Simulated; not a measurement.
Species: No XXXIX. Configuration: [Kr] 4d10 4f14 5s2 5p2.

All-electron calculation, scalar-relativistic Kohn-Sham, exchange-only LDA, spin-polarised, spherical densities, point nucleus; open shells are filled with parallel spins first (spin-orbit coupling, left out, can overturn this in heavy ions). Program: a radial shooting solver on a logarithmic mesh with Libxc functionals.

Energy parts (hartree):
total: -35850.4042
kinetic: 44777.3843
electron-nucleus: -89996.9410
Hartree: 9862.0161
exchange: -492.8636

Orbitals (lengths in bohr, moments of r in powers of bohr; <r^-3> diverges for s and p1/2; r(max) is where P^2 peaks):
| orbital | occ. | eigenvalue (hartree) | <r^2> | <r^4> | r(max) | <r^-3> |
|---|---|---|---|---|---|---|
| 1s up | 1 | -5574.086 | 0.0001916 | 1.095e-07 | 0.006602 | - |
| 1s down | 1 | -5574.050 | 0.0001916 | 1.095e-07 | 0.006602 | - |
| 2s up | 1 | -1124.417 | 0.002824 | 0.00001418 | 0.04074 | - |
| 2s down | 1 | -1124.395 | 0.002824 | 0.00001418 | 0.04074 | - |
| 2p up | 3 | -902.2512 | 0.002705 | 0.00001472 | 0.03613 | 74850 |
| 2p down | 3 | -902.2225 | 0.002706 | 0.00001472 | 0.03613 | 74840 |
| 3s up | 1 | -327.1017 | 0.01813 | 0.0004973 | 0.1163 | - |
| 3s down | 1 | -327.0778 | 0.01813 | 0.0004972 | 0.1163 | - |
| 3p up | 3 | -266.8519 | 0.02044 | 0.0006527 | 0.1220 | 19010 |
| 3p down | 3 | -266.8267 | 0.02043 | 0.0006527 | 0.1220 | 19010 |
| 3d up | 5 | -223.5507 | 0.01716 | 0.0005103 | 0.1002 | 1897 |
| 3d down | 5 | -223.5266 | 0.01716 | 0.0005102 | 0.1002 | 1897 |
| 4s up | 1 | -120.5021 | 0.08069 | 0.009240 | 0.2567 | - |
| 4s down | 1 | -120.4634 | 0.08066 | 0.009228 | 0.2567 | - |
| 4p up | 3 | -100.6692 | 0.09674 | 0.01345 | 0.2795 | 5423 |
| 4p down | 3 | -100.6242 | 0.09663 | 0.01341 | 0.2795 | 5426 |
| 4d up | 5 | -84.01701 | 0.1027 | 0.01581 | 0.2807 | 509.1 |
| 4d down | 5 | -83.96622 | 0.1025 | 0.01574 | 0.2807 | 509.8 |
| 4f up | 7 | -67.62440 | 0.09288 | 0.01427 | 0.2370 | 120.6 |
| 4f down | 7 | -67.57479 | 0.09262 | 0.01417 | 0.2369 | 120.8 |
| 5s up | 1 | -58.92189 | 0.2845 | 0.1093 | 0.5020 | - |
| 5s down | 1 | -58.69305 | 0.2836 | 0.1086 | 0.5011 | - |
| 5p up | 2 | -51.46745 | 0.3411 | 0.1575 | 0.5518 | 1867 |
| 5p down | 0 | -51.20943 | 0.3403 | 0.1570 | 0.5508 | 1876 |

The highest occupied level is 5p up at -1400.5 eV. Summed over all electrons, <r^2> = 4.669 bohr^2, which gives a Langevin (diamagnetic) susceptibility term of -3.7 x 10^-6 cm^3/mol. Spin moment in Bohr magnetons: 2. The density falls to 0.001 e/bohr^3 at r = 1.21 bohr.

The run behind this took 0.28 s (wall time) on one thread (processor not recorded).
